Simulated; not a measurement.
All-electron atom: Kr+ in [Ar] 3d10 4s2 4p3 4d2 (not the ground configuration). All-electron calculation, scalar-relativistic Kohn-Sham, LDA (Slater exchange, Perdew-Wang correlation), spin-polarised, spherical densities, finite nucleus; open shells are filled with parallel spins first; Fermi nuclear charge, rms radius 4.1884 fm. Program: a radial shooting solver on a logarithmic mesh with Libxc functionals.

Normalised radial functions P(r) = r R(r), r in bohr:

```
   r/bohr * 4s down, o 4p down (the largest magnitude, 0.934, reaches the edge; | marks zero, & curves that meet)
 0.001392                             o*
 0.001607                             o*
 0.001856                             o*
 0.002144                             o*
 0.002476                             o*
 0.002859                             o *
 0.003329                             o *
 0.003844                             o *
 0.004439                             o *
 0.005127                             o  *
 0.005921                             o  *
 0.006838                             o  *
 0.007897                             o   *
 0.009121                             o   *
  0.01053                             o   *
  0.01216                             |o   *
  0.01416                             |o   *
  0.01636                             |o   *
  0.01889                             |o   *
  0.02181                             | o  *
  0.02519                             | o  *
  0.02909                             |  o *
   0.0336                             |  o*
   0.0388                             |  *o
  0.04481                             | *  o
  0.05176                             *    o
  0.05977                            *|     o
  0.06958                          *  |      o
  0.08036                        *    |      o
  0.09281                      *      |      o
   0.1072                     *       |      o
   0.1238                    *        |     o
    0.143                     *       |    o
   0.1651                       *     |  o
   0.1907                          *  o
   0.2202                          o  |*
   0.2543                       o     |    *
   0.2961                    o        |         *
   0.3419                  o          |            *
   0.3949                 o           |             *
    0.456                  o          |            *
   0.5267                     o       |        *
   0.6082                         o   |  *
   0.7024                        *    | o
   0.8112                *            |        o
   0.9369         *                   |              o
    1.082    *                        |                   o
     1.25  *                          |                      o
    1.455   *                         |                       o
     1.68      *                      |                      o
     1.94          *                  |                    o
    2.241               *             |                o
    2.588                    *        |            o
    2.989                        *    |        o
    3.451                          *  |     o
    3.986                            *|  o
    4.603                            *| o
    5.316                             *o
    6.189                             &
    7.148                             &
    8.255                             &
    9.533                             &
    11.01                             &
    12.71                             &
```

4s down: eigenvalue -37.656 eV, 3 radial nodes at r = 0.0531, 0.216, 0.642 bohr, <r> = 1.49 bohr, 90 % of the charge inside 2.20 bohr. 4p down (empty): eigenvalue -22.408 eV, 2 radial nodes at r = 0.194, 0.666 bohr, <r> = 1.75 bohr, 90 % of the charge inside 2.64 bohr.

Cost: the calculation behind this needed 0.21 s of wall time on one thread (processor not recorded).
